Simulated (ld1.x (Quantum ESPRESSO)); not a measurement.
Cutoff test, europium, TM

europium, norm-conserving Troullier–Martins (Kleinman–Bylander form), made with ld1.x (Quantum ESPRESSO) 7.5 (PBE, fully relativistic). Core [Xe], reference 4f7 5d0 6s1 6p0 (charge +1). Waves: 6s (bound): rc 3.15 bohr; 6p (bound, empty): rc 4.00 bohr; 5d (bound, empty): rc 2.60 bohr; 4f (bound): rc 1.25 bohr. Local part: the f channel. Core correction: a·sin(br)/r model core inside 1.20 bohr.

Open shells are filled in proportion to 2j + 1 (rel_dist='average').

The pseudo-atom Hamiltonian at the reference potential is diagonalised in spherical Bessel functions j_l(qr) that vanish at 20 bohr, with q² up to the cutoff. All-electron valence levels (Ry): 6s -0.6265, 6p1/2 -0.4097, 6p3/2 -0.3853, 5d3/2 -0.5343, 5d5/2 -0.5167, 4f5/2 -0.6790, 4f7/2 -0.6337.

Problem. How do the lowest levels (Ry) of each channel move with the cutoff, and are there ghosts?

Solution.

| cutoff (Ry) | s #1 | s #2 | s #3 | p1/2 #1 | p1/2 #2 | p1/2 #3 | p3/2 #1 | p3/2 #2 | p3/2 #3 | p3/2 #4 | d3/2 #1 | d3/2 #2 | d5/2 #1 | d5/2 #2 | d5/2 #3 | f5/2 #1 | f5/2 #2 | f7/2 #1 | Σ f·Δε (mRy) |
| --- | --- | --- | --- | --- | --- | --- | --- | --- | --- | --- | --- | --- | --- | --- | --- | --- | --- | --- | --- |
| 8 | -20.6757 | -0.6260 | -0.2038 | -3.4200 | -0.4097 | -0.1368 | -3.7279 | -0.3852 | -0.1293 | 0.0008 | -0.4923 | -0.1462 | -0.4816 | -0.1444 | -0.0240 | -0.0817 | 0.0140 | -0.0817 | 3998.4 |
| 15 | -33.4204 | -0.6265 | -0.2060 | -10.4157 | -0.4097 | -0.1372 | -10.4982 | -0.3852 | -0.1299 | -0.0008 | -0.5318 | -0.1534 | -0.5149 | -0.1508 | -0.0289 | -0.0820 | 0.0134 | -0.0820 | 3995.9 |
| 25 | -44.7970 | -1.7013 | -0.6265 | -19.2409 | -0.4097 | -0.1377 | -19.2772 | -0.3852 | -0.1310 | -0.0062 | -0.5343 | -0.1540 | -0.5167 | -0.1512 | -0.0293 | -0.0822 | 0.0131 | -0.0822 | 3994.9 |
| 35 | -51.3107 | -3.8700 | -0.6266 | -26.6079 | -0.4097 | -0.1419 | -26.6181 | -0.3852 | -0.2980 | -0.1261 | -0.5343 | -0.1540 | -0.5167 | -0.1512 | -0.0293 | -0.0823 | 0.0129 | -0.0823 | 3994.3 |
| 50 | -56.1880 | -7.7843 | -0.6266 | -33.2462 | -0.6391 | -0.4097 | -33.2452 | -0.9085 | -0.3852 | -0.1287 | -0.5343 | -0.1540 | -0.5167 | -0.1513 | -0.0294 | -0.0824 | 0.0126 | -0.0824 | 3993.5 |
| 70 | -58.3023 | -11.9819 | -0.6266 | -37.7978 | -1.5201 | -0.4097 | -37.7911 | -1.7562 | -0.3852 | -0.1292 | -0.5807 | -0.5343 | -1.2934 | -0.5167 | -0.1509 | -0.0827 | 0.0118 | -0.0827 | 3991.2 |
| 100 | -59.0259 | -15.6254 | -0.6266 | -40.2409 | -2.9820 | -0.4097 | -40.2313 | -3.1628 | -0.3852 | -0.1295 | -4.2546 | -0.5343 | -5.0197 | -0.5167 | -0.1511 | -0.0870 | -0.0033 | -0.0870 | 3961.2 |
| 140 | -59.0972 | -17.1675 | -0.6266 | -40.6927 | -3.9265 | -0.4097 | -40.6828 | -4.0771 | -0.3852 | -0.1296 | -6.4325 | -0.5343 | -7.1515 | -0.5167 | -0.1512 | -0.4694 | -0.0793 | -0.4694 | 1283.9 |
| 180 | -59.0991 | -17.3442 | -0.6266 | -40.7195 | -4.1478 | -0.4097 | -40.7097 | -4.2910 | -0.3852 | -0.1296 | -6.8138 | -0.5343 | -7.5168 | -0.5167 | -0.1512 | -0.6299 | -0.0800 | -0.6299 | 161.1 |
| 260 | -59.1041 | -17.3518 | -0.6266 | -40.7221 | -4.1686 | -0.4097 | -40.7122 | -4.3111 | -0.3852 | -0.1296 | -6.8446 | -0.5343 | -7.5457 | -0.5167 | -0.1512 | -0.6526 | -0.0801 | -0.6526 | 1.9 |
| 400 | -59.1047 | -17.3551 | -0.6266 | -40.7234 | -4.1700 | -0.4097 | -40.7135 | -4.3124 | -0.3852 | -0.1296 | -6.8459 | -0.5343 | -7.5470 | -0.5167 | -0.1512 | -0.6529 | -0.0801 | -0.6529 | 0.0 |

Result: ghost states, extra bound levels that the all-electron valence spectrum of the same l lacks: s at -804.2 eV, p1/2 at -554.1 eV, p3/2 at -553.9 eV, s at -236.1 eV, d5/2 at -102.7 eV and 3 more (a true bound ghost makes a file unfit for plane-wave use); 10 mRy is reached at 230 Ry and 1 mRy at over 300 Ry.

Note: ghost states, extra bound levels that the all-electron valence spectrum of the same l lacks: s at -804.2 eV, p1/2 at -554.1 eV, p3/2 at -553.9 eV, s at -236.1 eV, d5/2 at -102.7 eV and 3 more. A true bound ghost makes a file unfit for plane-wave use. The potential misses its own reference levels by up to 0.4 eV. 1 of 7 tests not solved or not reliable.

Time and hardware: the run behind this took 3.4 s (wall time) on one thread (processor not recorded).
